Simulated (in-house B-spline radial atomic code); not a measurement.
Orbital energies and mean radii along the 34-electron series, configuration [Ar] 3d10 4s2 4p4. The effective charge is n√(-2ε), a non-relativistic measure. Computed with a B-spline radial code for spherical atoms: Dirac-Hartree-Fock, average of the configuration, finite nuclei.

For ions that NIST doesn't list, the configuration is carried over from the isoelectronic series.

```
  ion    Z  energy of 4s1/2 (Eh)  mean radius of 4s1/2 (bohr)  energy of 4p1/2 (Eh)  mean radius of 4p1/2 (bohr)  energy of 3s1/2 (Eh)  mean radius of 3s1/2 (bohr)  energy of 3p3/2 (Eh)  mean radius of 3p3/2 (bohr)  effective charge of 4s1/2
Bh73+  107               -245.69                      0.22826               -237.99                       0.2225                -507.9                      0.11389               -413.62                      0.12644                     88.668
Hs74+  108               -252.77                      0.22478               -244.95                      0.21899               -522.53                       0.1121               -423.79                      0.12497                     89.937
Mt75+  109               -259.99                      0.22136               -252.06                      0.21554               -537.48                      0.11033               -434.09                      0.12352                     91.213
Ds76+  110               -267.37                        0.218               -259.33                      0.21214               -552.79                      0.10859               -444.53                       0.1221                     92.498
Rg77+  111                     ?                            ?                     ?                            ?                     ?                            ?                     ?                            ?                          ?
Cn78+  112               -282.62                      0.21144               -274.36                       0.2055               -584.55                      0.10518               -465.81                      0.11935                     95.099
Fl80+  114               -298.54                      0.20508                -290.1                      0.19905               -617.88                      0.10185               -487.64                       0.1167                     97.741
Mc81+  115                     ?                            ?                     ?                            ?                     ?                            ?                     ?                            ?                          ?
Lv82+  116                     ?                            ?                     ?                            ?                     ?                            ?                     ?                            ?                          ?
Ts83+  117               -323.78                      0.19588               -315.13                      0.18968                -671.1                     0.097005                -521.4                      0.11291                     101.79
Og84+  118               -332.57                      0.19289               -323.89                      0.18664               -689.76                     0.095427               -532.93                       0.1117                     103.16
```

Fill in the row of Rg77+.

energy of 4s1/2 (Eh): -274.92; mean radius of 4s1/2 (bohr): 0.21469; energy of 4p1/2 (Eh): -266.76; mean radius of 4p1/2 (bohr): 0.20879; energy of 3s1/2 (Eh): -568.49; mean radius of 3s1/2 (bohr): 0.10687; energy of 3p3/2 (Eh): -455.11; mean radius of 3p3/2 (bohr): 0.12071; effective charge of 4s1/2: 93.794.

Fill in the row of Mc81+.

energy of 4s1/2 (Eh): -306.77; mean radius of 4s1/2 (bohr): 0.20197; energy of 4p1/2 (Eh): -298.25; mean radius of 4p1/2 (bohr): 0.19588; energy of 3s1/2 (Eh): -635.19; mean radius of 3s1/2 (bohr): 0.10021; energy of 3p3/2 (Eh): -498.75; mean radius of 3p3/2 (bohr): 0.11542; effective charge of 4s1/2: 99.079.

Fill in the row of Lv82+.

energy of 4s1/2 (Eh): -315.18; mean radius of 4s1/2 (bohr): 0.1989; energy of 4p1/2 (Eh): -306.59; mean radius of 4p1/2 (bohr): 0.19276; energy of 3s1/2 (Eh): -652.91; mean radius of 3s1/2 (bohr): 0.098601; energy of 3p3/2 (Eh): -510.01; mean radius of 3p3/2 (bohr): 0.11415; effective charge of 4s1/2: 100.43.

How does the screening of 4s1/2 change?

Z less the effective charge goes from 18.33 at Z = 107 to 14.84 at Z = 118.

Time and hardware: 11 timed runs behind this needed 0.3 to 0.69 s of wall time each (median 0.51 s), on one thread (processor not recorded).
